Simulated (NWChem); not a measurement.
Species: B2H6; SMILES of its parts B.B

```xyz
8

B      0.0000     0.8812     0.0000
B      0.0000    -0.8812     0.0000
H      0.0000     0.0000     0.9937
H      1.0513     1.4670     0.0000
H     -1.0513     1.4670     0.0000
H      0.0000     0.0000    -0.9937
H      1.0513    -1.4670     0.0000
H     -1.0513    -1.4670     0.0000
```
Atoms are numbered in this order, from 1.

Computed with NWChem. Pople sets run with spherical d functions. The geometry was optimised at PBE0/def2-SVP. B3LYP is NWChem's, with the RPA form of VWN correlation. Ions are spin-unrestricted doublets at the neutral geometry; other ion states weren't tried.

For level B3LYP/6-31+G*:

| Quantity | Result |
|---|---|
| vertical ionisation energy, ΔSCF (eV) | 11.73 |
| −ε(HOMO) (eV) | 9.03 |

**Question.** What are these values for level CAM-B3LYP/6-31+G*?

**Answer.** The vertical ionisation energy, ΔSCF (eV) is 11.97 and the −ε(HOMO) (eV) is 10.68.
